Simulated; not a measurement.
`C#[C][SnH]([CH3])[Cl]` + NH₃ → `[CH3][SnH]([NH2])[Cl]` + `C#C`  (ligand exchange at the Sn–C bond)

Gas-phase electronic energies from the program, PBE0-D4/def2-TZVP geometries. CCSD(T)/CBS is the MP2 limit (def2-TZVPP, def2-QZVPP) plus CCSD(T) − MP2 in def2-TZVPP, frozen cores. This one scheme is used for every species. Functionals use def2-TZVPP. Elements past krypton have def2 core potentials. For Sn outer-core shells are correlated without core-valence functions, which leaves a few kJ/mol of doubt a bond. One conformer a species, not always the lowest.

**Question.** Is it downhill or uphill in electronic energy at CCSD(T)/CBS, and by how much? (An estimate is asked.)

**Answer.** The program gave: Uphill: ΔE = +0.22 eV.

**Question.** What do these levels give: LDA (SPW92), PBE-D4, r2SCAN0-D4, r2SCANh, CCSD(T)/def2-TZVPP, MP2/def2-QZVPP? (Estimate.)

**Answer.** Computed: LDA (SPW92) 0.16, PBE-D4 0.20, r2SCAN0-D4 0.22, r2SCANh 0.21, CCSD(T)/def2-TZVPP 0.27, MP2/def2-QZVPP 0.26 eV.

Largest T1 diagnostic among the species: 0.013.

In def2-TZVPP, CCSD(T) changes the Hartree–Fock value by +0.05 eV (the triples alone add +0.01 eV) and MP2 changes it by +0.06 eV. Leaving LDA and LC-ωPBE aside and taking each functional with its dispersion term where it has one, the values, not all of them listed here, spread over 0.08 eV, from BLYP-D4 to PBE-QIDH. LDA lies −0.04 eV from PBE without D4.

Wall-clock times of runs on species here (4 to 10 atoms): BLYP-D4/def2-TZVPP single point (4 runs), 0.35 to 2.3 s each; PBE0-D4/def2-TZVP vibrational analysis (4 runs), 6 s to 2.7 min each. They ran on 2 to 4 threads of AMD EPYC 7R13 or Arm Neoverse V1 (where recorded). Some hosts were shared, so the times are rough. The program was a development build.
